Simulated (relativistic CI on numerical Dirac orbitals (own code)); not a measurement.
Computed by Dirac-Coulomb-Breit CI, orbitals from a KLI potential per configuration, model QED (radiative potential, 1s self-energy scaled to tabulated hydrogen-like ionisation energies), unscaled Slater integrals (own radial code, finite nucleus).

The strongest absorption lines from the ground level of an ion, among the configurations computed and to levels below about 4710 eV (vacuum wavelength in Å, gf): 2.7460 (4.4), 2.7541 (5.5), 2.7543 (6.2), 2.7652 (1.1), 2.7667 (1.6), 3.0466 (0.55), 3.0766 (1), 14.774 (0.69).

(1) Which ion is it?
A. Es⁷²⁺
B. Es⁷⁰⁺
C. Es⁷⁴⁺
D. Rg⁸⁴⁺

Results:

(1) A. Es⁷²⁺ has 27 electrons and the ground level 3s²3p⁶3d⁹ ²D5/2; the strongest line goes to 3s²3p⁶3d⁸4f ²D°5/2. The pattern of lines fixes the number of electrons, and along that sequence the line energies rise steadily with the charge (about as its square where n changes within one kind of shell, about linearly where n is kept but much faster in heavy ions where fine structure, which grows about as Z⁴, sets the gap, and irregularly where shells cross), which fixes Z. Configurations outside the model, such as inner-shell arrays, can give stronger lines. At this charge energies of transitions that change n are usually good to better than 1 %, and those within a shell (Δn = 0) to a few per cent.

LS names give the leading component of a level, which can be under half, so a name can repeat, a term be missing and a line seem to break the LS rules.

Cost: the calculation behind this needed 0.8 s of wall time on one thread (processor not recorded).
